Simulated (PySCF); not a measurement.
A series of related molecules.

All values: CAM-B3LYP/def2-SVPD (PySCF) at GFN2-xTB geometries, gas phase, one conformer each. Core orbitals are frozen in the response; Δα² is half the sum of the squared differences of the principal polarisabilities.

Task: Rank by mean static polarisability, highest first.
A. `[SiH2](O[SiH3])C(OC)=O`
B. `C/N=C\[SiH2]O[SiH3]`
C. `CC(C)[SiH2]O[SiH3]`
D. `O=C([SiH2]O[SiH3])C(F)(F)F`
E. `CC(=S)[SiH2]O[SiH3]`

Result: E (14.75 Å³), C (13.40 Å³), B (12.84 Å³), A (12.52 Å³), D (12.00 Å³).

Task: Rank by dipole moment, lowest first.
A. `[O:1]=[C:2]([SiH2:3][O:4][SiH3:5])[C:6]([F:7])([F:8])[F:9]` with O1–C2–Si3–O4 -5°, C2–Si3–O4–Si5 8°
B. `[SiH3:1][O:2][SiH2:3][c:4]1[cH:5][cH:6][cH:7][o:8]1` with O2–Si3–C4–C5 -2°
C. `[CH3:1][O:2][C:3](=[O:4])[SiH2:5][O:6][SiH3:7]` with C1–O2–C3–O4 0°, O2–C3–Si5–O6 179°, C3–Si5–O6–Si7 2°
D. `[CH3:1][C:2](=[O:3])[NH:4][SiH2:5][O:6][SiH3:7]` with C1–C2–N4–Si5 180°, C2–N4–Si5–O6 180°, N4–Si5–O6–Si7 172°
E. `[SiH3:1][O:2][SiH2:3][CH2:4][Cl:5]` with Si1–O2–Si3–C4 -179°, O2–Si3–C4–Cl5 -179°
F. `[CH3:1][C:2](=[S:3])[SiH2:4][O:5][SiH3:6]` with C1–C2–Si4–O5 -12°, C2–Si4–O5–Si6 180°

Result: B (1.04 D), C (1.79 D), E (2.19 D), A (2.43 D), F (2.78 D), D (3.33 D).

All values together:

| SMILES | formula | μ (D) | HOMO (eV) | LUMO (eV) | α (Å³) | Δα (Å³) | electrons | α per electron (Å³) |
| --- | --- | --- | --- | --- | --- | --- | --- | --- |
| CC(=O)N[SiH2]O[SiH3] | C2H9NO2Si2 | 3.33 | -9.15 | 0.73 | 12.90 | 4.17 | 72 | 0.179 |
| O=C([SiH2]O[SiH3])C(F)(F)F | C2H5F3O2Si2 | 2.43 | -9.36 | -1.18 | 12.00 | 2.63 | 88 | 0.136 |
| C/N=C\[SiH2]O[SiH3] | C2H9NOSi2 | 1.17 | -8.16 | 0.31 | 12.84 | 5.15 | 64 | 0.201 |
| [SiH3]N[SiH2]O[SiH3] | H9NOSi3 | 1.05 | -8.93 | 0.80 | 12.77 | 2.03 | 66 | 0.193 |
| COC(=O)[SiH2]O[SiH3] | C2H8O3Si2 | 1.79 | -9.25 | 0.51 | 12.52 | 3.66 | 72 | 0.174 |
| [SiH3]O[SiH2]CCl | CH7ClOSi2 | 2.19 | -9.39 | 0.54 | 11.91 | 3.80 | 66 | 0.180 |
| CC(C)[SiH2]O[SiH3] | C3H12OSi2 | 0.83 | -9.16 | 0.94 | 13.40 | 2.62 | 66 | 0.203 |
| CC(=S)[SiH2]O[SiH3] | C2H8OSSi2 | 2.78 | -7.66 | -1.29 | 14.75 | 5.91 | 72 | 0.205 |
| [SiH3]O[SiH2]c1ccco1 | C4H8O2Si2 | 1.04 | -8.01 | 0.78 | 14.78 | 6.08 | 76 | 0.194 |

Conformers: `[CH3:1][C:2](=[O:3])[NH:4][SiH2:5][O:6][SiH3:7]` with C1–C2–N4–Si5 180°, C2–N4–Si5–O6 180°, N4–Si5–O6–Si7 172°; `[O:1]=[C:2]([SiH2:3][O:4][SiH3:5])[C:6]([F:7])([F:8])[F:9]` with O1–C2–Si3–O4 -5°, C2–Si3–O4–Si5 8°; `[CH3:1]/[N:2]=[CH:3]\[SiH2:4][O:5][SiH3:6]` with N2–C3–Si4–O5 178°; `[SiH3:1][NH:2][SiH2:3][O:4][SiH3:5]` with Si1–N2–Si3–O4 -53°, N2–Si3–O4–Si5 -37°; `[CH3:1][O:2][C:3](=[O:4])[SiH2:5][O:6][SiH3:7]` with C1–O2–C3–O4 0°, O2–C3–Si5–O6 179°, C3–Si5–O6–Si7 2°; `[SiH3:1][O:2][SiH2:3][CH2:4][Cl:5]` with Si1–O2–Si3–C4 -179°, O2–Si3–C4–Cl5 -179°; `[CH3:1][CH:2]([CH3:3])[SiH2:4][O:5][SiH3:6]` with C1–C2–Si4–O5 57°; `[CH3:1][C:2](=[S:3])[SiH2:4][O:5][SiH3:6]` with C1–C2–Si4–O5 -12°, C2–Si4–O5–Si6 180°; `[SiH3:1][O:2][SiH2:3][c:4]1[cH:5][cH:6][cH:7][o:8]1` with O2–Si3–C4–C5 -2°.

Task: How closely does the mean polarisability follow the number of electrons in this set?

Result: The correlation coefficient is -0.02; α per electron runs from 0.136 to 0.205 Å³.

Timing: 9 timed runs behind this (TDDFT CAM-B3LYP/def2-SVPD; inputs of 12 to 18 atoms) needed 27 s to 2.2 min of wall time each (median 81 s), on one thread of various AMD EPYC and Arm Neoverse processors. The hosts were shared with other jobs.
